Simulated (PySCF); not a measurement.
Members of one series of related molecules.

All values: PBE0/pcSseg-1 (PySCF) at GFN2-xTB geometries, gas phase, one conformer each.

(1) Rank by the lowest Hirshfeld charge on any atom, highest value first.
A. `C=C[C@@H]1CC[Si]1(O)O`
B. `C=C1C[Si@](O)(CC)O1`
C. `C=CC[Si](O)(O)CCO`

(2) Rank by HOMO energy, lowest first.
A. `C=CC(=C)C[Si](O)(O)CC`
B. `O[Si@]1(CC=CO1)CC`
C. `[Si](CC)(O)(CC=C)O`

(3) Rank by dipole moment, lowest first.
A. `[CH3:1]/[CH:2]=[CH:3]/[CH2:4][Si:5]([OH:6])([OH:7])[CH2:8][CH3:9]` with C2–C3–C4–Si5 101°, C3–C4–Si5–O6 55°, C4–Si5–O6–H 62°, C4–Si5–O7–H 70°, C4–Si5–C8–C9 -58°
B. `[CH2:1]=[CH:2][C@@H:3]1[CH2:4][CH2:5][Si:6]1([OH:7])[OH:8]` with C1–C2–C3–C4 -147°, C5–Si6–O7–H -50°, C5–Si6–O8–H -147°
C. `[CH2:1]=[CH:2][CH2:3][Si:4]([OH:5])([OH:6])[CH2:7][CH3:8]` with C1–C2–C3–Si4 -99°, C2–C3–Si4–O5 54°, C3–Si4–O5–H -36°, C3–Si4–O6–H 176°, C3–Si4–C7–C8 58°
D. `[CH2:1]=[CH:2][CH2:3][Si:4]([OH:5])([OH:6])[SiH2:7][CH3:8]` with C1–C2–C3–Si4 -95°, C2–C3–Si4–O5 55°, C3–Si4–O5–H -37°, C3–Si4–O6–H 170°, C3–Si4–Si7–C8 49°
E. `[CH3:1][CH2:2][Si@:3]1([OH:4])[CH2:5][CH:6]=[CH:7][O:8]1` with C1–C2–Si3–O4 51°, C2–Si3–O4–H 162°
F. `[CH2:1]=[CH:2][CH2:3][Si:4]([OH:5])([OH:6])[CH2:7][SiH3:8]` with C1–C2–C3–Si4 102°, C2–C3–Si4–O5 180°, C3–Si4–O5–H -109°, C3–Si4–O6–H -62°, C3–Si4–C7–Si8 -68°

Answers

(1) B (-0.295 e), A (-0.310 e), C (-0.325 e).

(2) C (-7.06 eV), A (-6.65 eV), B (-6.47 eV).

(3) C (0.54 D), D (0.72 D), E (1.06 D), B (1.34 D), A (1.60 D), F (1.95 D).

All values together:

| SMILES | change | formula | μ (D) | HOMO (eV) | LUMO (eV) | lowest IAO charge (e) | highest IAO charge (e) | lowest Hirshfeld charge (e) | highest Hirshfeld charge (e) |
| --- | --- | --- | --- | --- | --- | --- | --- | --- | --- |
| C=CC[Si](O)(O)CC | parent | C5H12O2Si | 0.54 | -7.06 | 0.33 | -0.796 (O) | +1.433 (Si) | -0.317 (O) | +0.484 (Si) |
| C/C=C/C[Si](O)(O)CC | H on C replaced by CH3 | C6H14O2Si | 1.60 | -6.59 | 0.62 | -0.797 (O) | +1.449 (Si) | -0.315 (O) | +0.484 (Si) |
| CC[Si@]1(O)CC=CO1 | ring closed by a new O-C bond | C5H10O2Si | 1.06 | -6.47 | 0.83 | -0.783 (O) | +1.426 (Si) | -0.301 (O) | +0.500 (Si) |
| C=CC[Si](O)(O)CCO | H on C replaced by OH | C5H12O3Si | 1.79 | -6.98 | 0.51 | -0.805 (O) | +1.435 (Si) | -0.325 (O) | +0.482 (Si) |
| C[C@H]1C=CC[Si]1(O)O | ring closed by a new C-C bond | C5H10O2Si | 1.58 | -7.00 | 0.69 | -0.792 (O) | +1.445 (Si) | -0.317 (O) | +0.496 (Si) |
| C=CC[Si](O)(O)[SiH2]C | C replaced by Si | C4H12O2Si2 | 0.72 | -7.07 | -0.07 | -0.795 (O) | +1.190 (Si) | -0.317 (O) | +0.399 (Si) |
| C=C1C[Si@](O)(CC)O1 | ring closed by a new O-C bond | C5H10O2Si | 1.66 | -6.53 | 0.76 | -0.775 (O) | +1.430 (Si) | -0.295 (O) | +0.506 (Si) |
| C=CC[Si](O)(O)C[SiH3] | C replaced by Si | C4H12O2Si2 | 1.95 | -7.03 | 0.17 | -0.870 (C) | +1.457 (Si) | -0.318 (O) | +0.487 (Si) |
| C=C[C@H](C)[Si](O)(O)CC | H on C replaced by CH3 | C6H14O2Si | 0.43 | -6.98 | 0.20 | -0.795 (O) | +1.423 (Si) | -0.314 (O) | +0.479 (Si) |
| C=C[C@@H]1CC[Si]1(O)O | ring closed by a new C-C bond | C5H10O2Si | 1.34 | -6.59 | 0.31 | -0.785 (O) | +1.450 (Si) | -0.310 (O) | +0.496 (Si) |
| C=CC(=C)C[Si](O)(O)CC | H on C replaced by vinyl | C7H14O2Si | 1.34 | -6.65 | -0.97 | -0.798 (O) | +1.451 (Si) | -0.314 (O) | +0.489 (Si) |
| C=CC[Si@](O)(S)CC | O replaced by S | C5H12OSSi | 1.47 | -7.14 | 0.11 | -0.791 (O) | +1.178 (Si) | -0.305 (O) | +0.420 (Si) |

Conformers: `[CH2:1]=[CH:2][CH2:3][Si:4]([OH:5])([OH:6])[CH2:7][CH3:8]` with C1–C2–C3–Si4 -99°, C2–C3–Si4–O5 54°, C3–Si4–O5–H -36°, C3–Si4–O6–H 176°, C3–Si4–C7–C8 58°; `[CH3:1]/[CH:2]=[CH:3]/[CH2:4][Si:5]([OH:6])([OH:7])[CH2:8][CH3:9]` with C2–C3–C4–Si5 101°, C3–C4–Si5–O6 55°, C4–Si5–O6–H 62°, C4–Si5–O7–H 70°, C4–Si5–C8–C9 -58°; `[CH3:1][CH2:2][Si@:3]1([OH:4])[CH2:5][CH:6]=[CH:7][O:8]1` with C1–C2–Si3–O4 51°, C2–Si3–O4–H 162°; `[CH2:1]=[CH:2][CH2:3][Si:4]([OH:5])([OH:6])[CH2:7][CH2:8][OH:9]` with C1–C2–C3–Si4 -102°, C2–C3–Si4–O5 -18°, C3–Si4–O5–H 59°, C3–Si4–O6–H 150°, C3–Si4–C7–C8 -159°; `[CH3:1][C@H:2]1[CH:3]=[CH:4][CH2:5][Si:6]1([OH:7])[OH:8]` with C5–Si6–O7–H -55°, C5–Si6–O8–H -154°; `[CH2:1]=[CH:2][CH2:3][Si:4]([OH:5])([OH:6])[SiH2:7][CH3:8]` with C1–C2–C3–Si4 -95°, C2–C3–Si4–O5 55°, C3–Si4–O5–H -37°, C3–Si4–O6–H 170°, C3–Si4–Si7–C8 49°; `[CH2:1]=[C:2]1[CH2:3][Si@:4]([OH:5])([CH2:6][CH3:7])[O:8]1` with C3–Si4–O5–H 55°, C3–Si4–C6–C7 96°; `[CH2:1]=[CH:2][CH2:3][Si:4]([OH:5])([OH:6])[CH2:7][SiH3:8]` with C1–C2–C3–Si4 102°, C2–C3–Si4–O5 180°, C3–Si4–O5–H -109°, C3–Si4–O6–H -62°, C3–Si4–C7–Si8 -68°; `[CH2:1]=[CH:2][C@H:3]([CH3:4])[Si:5]([OH:6])([OH:7])[CH2:8][CH3:9]` with C1–C2–C3–C4 -143°, C2–C3–Si5–O6 64°, C3–Si5–O6–H -177°, C3–Si5–O7–H 35°, C3–Si5–C8–C9 -178°; `[CH2:1]=[CH:2][C@@H:3]1[CH2:4][CH2:5][Si:6]1([OH:7])[OH:8]` with C1–C2–C3–C4 -147°, C5–Si6–O7–H -50°, C5–Si6–O8–H -147°; `[CH2:1]=[CH:2][C:3](=[CH2:4])[CH2:5][Si:6]([OH:7])([OH:8])[CH2:9][CH3:10]` with C1–C2–C3–C4 180°, C2–C3–C5–Si6 -80°, C3–C5–Si6–O7 65°, C5–Si6–O7–H -55°, C5–Si6–O8–H -148°; `[CH2:1]=[CH:2][CH2:3][Si@:4]([OH:5])([SH:6])[CH2:7][CH3:8]` with C1–C2–C3–Si4 100°, C2–C3–Si4–O5 64°, C3–Si4–O5–H -167°, C3–Si4–S6–H 28°, C3–Si4–C7–C8 -62°.

**Question.** Give the shifts from the parent, `C=CC[Si](O)(O)CC`.

**Answer.** 
| SMILES | change in μ (D) | change in HOMO (eV) | change in LUMO (eV) |
| --- | --- | --- | --- |
| C/C=C/C[Si](O)(O)CC | +1.06 | +0.47 | +0.29 |
| CC[Si@]1(O)CC=CO1 | +0.52 | +0.59 | +0.50 |
| C=CC[Si](O)(O)CCO | +1.25 | +0.08 | +0.18 |
| C[C@H]1C=CC[Si]1(O)O | +1.04 | +0.06 | +0.36 |
| C=CC[Si](O)(O)[SiH2]C | +0.18 | -0.01 | -0.40 |
| C=C1C[Si@](O)(CC)O1 | +1.12 | +0.53 | +0.43 |
| C=CC[Si](O)(O)C[SiH3] | +1.41 | +0.03 | -0.16 |
| C=C[C@H](C)[Si](O)(O)CC | -0.11 | +0.08 | -0.13 |
| C=C[C@@H]1CC[Si]1(O)O | +0.80 | +0.47 | -0.02 |
| C=CC(=C)C[Si](O)(O)CC | +0.80 | +0.41 | -1.30 |
| C=CC[Si@](O)(S)CC | +0.93 | -0.08 | -0.22 |

Time and hardware: 12 timed runs behind this (PBE0/pcSseg-1 NMR shielding; inputs of 18 to 24 atoms) needed 56 s to 2.2 min of wall time each (median 75 s), on one thread of various AMD EPYC and Arm Neoverse processors. The hosts were shared, so the times are rough.
